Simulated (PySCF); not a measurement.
Match the calculated data to a structure.

All candidates are C9H10.

- UV, first state: lowest singlet excitation: 4.19 eV (296 nm, f = 0.304) [TDDFT B3LYP/def2-SVPD]
- Polarisability: 122.3 au [B3LYP/def2-SVPD]
- Dipole: 1.19 D [B3LYP/def2-SVPD]
- Rotational structure: rotational constants A, B, C: 2.556, 1.087, 0.781 GHz [PBE0-D3(BJ)/def2-SVP]

Electronic properties: PySCF, gas phase, density fitting. Levels stand in brackets. One conformer (not necessarily the lowest) at the PBE0-D3(BJ)/def2-SVP geometry, without solvent, vibrations or thermal averaging.

Question: Which candidate is it?
A. `C=C/C=C/C(=C)C#CC`
B. `CC#C[C@@]12[C@H]3C[C@@H]1[C@@H]2C3`
C. `C#CC#CCC(=C)CC`
D. `C#C/C=C\C(C=C)=C/C`
E. `Cc1ccc2c(c1)CC2`

Answer: D. It is `C#C/C=C\C(C=C)=C/C`. Numbering: `[CH:1]#[C:2]/[CH:3]=[CH:4]\[C:5]([CH:6]=[CH2:7])=[CH:8]/[CH3:9]`. Its formula, C9H10, gives 5 degrees of unsaturation: 0 rings and 5 π bonds in the structure found. S1 is mainly HOMO→LUMO (weight 0.77); the largest Löwdin shares of the orbital it empties are 0.20 on an alkene CH carbon, 0.13 on an alkene CH carbon, 0.13 on the fully substituted alkene carbon and 0.12 on the terminal alkyne carbon, of the orbital it fills 0.20 on an alkene CH carbon, 0.17 on an alkene CH carbon, 0.16 on an alkene CH carbon and 0.11 on the terminal alkyne carbon. The optimised geometry has point group C1 and is an asymmetric top.

The others, at the same levels:
- `C#CC#CCC(=C)CC` fails: its computed lowest singlet excitation is 4.61 eV (269 nm, f = 0.000) (against 4.19 eV), static isotropic polarisability is 116.6 au (against 122.3 au) and rotational constant A is 3.001 GHz (against 2.556 GHz).
- `C=C/C=C/C(=C)C#CC` fails: its computed lowest singlet excitation is 4.45 eV (279 nm, f = 0.628) (against 4.19 eV), static isotropic polarisability is 130.3 au (against 122.3 au) and rotational constant A is 2.037 GHz (against 2.556 GHz).
- `Cc1ccc2c(c1)CC2` fails: its computed lowest singlet excitation is 5.07 eV (245 nm, f = 0.042) (against 4.19 eV), static isotropic polarisability is 104.4 au (against 122.3 au) and rotational constant A is 3.930 GHz (against 2.556 GHz).
- `CC#C[C@@]12[C@H]3C[C@@H]1[C@@H]2C3` fails: its computed lowest singlet excitation is 5.39 eV (230 nm, f = 0.002) (against 4.19 eV), static isotropic polarisability is 103.9 au (against 122.3 au) and rotational constant A is 4.330 GHz (against 2.556 GHz).

Each candidate is one conformer, not necessarily the lowest. Dipoles, sizes and rotational constants follow the conformer. The torsions of the flexible species, by atom-mapped SMILES:
- `[CH:1]#[C:2]/[CH:3]=[CH:4]\[C:5]([CH:6]=[CH2:7])=[CH:8]/[CH3:9]`: C3–C4–C5–C6 11°, C4–C5–C6–C7 -140°
- `[CH:1]#[C:2][C:3]#[C:4][CH2:5][C:6](=[CH2:7])[CH2:8][CH3:9]`: C4–C5–C6–C7 130°, C5–C6–C8–C9 -57°
- `[CH2:1]=[CH:2]/[CH:3]=[CH:4]/[C:5](=[CH2:6])[C:7]#[C:8][CH3:9]`: C1–C2–C3–C4 180°, C3–C4–C5–C6 180°

Wall-clock times with 19 atoms in the input: PBE0-D3(BJ)/def2-SVP geometry optimisation (5 runs), 57 s to 7 min each; TDDFT B3LYP/def2-SVPD (5 runs), 1.9 to 9.9 min each. They ran on one thread of Arm Neoverse N1 (where recorded). The times give a sense of scale, and aren't a controlled comparison. Some hosts were shared with other jobs, which can slow a run.
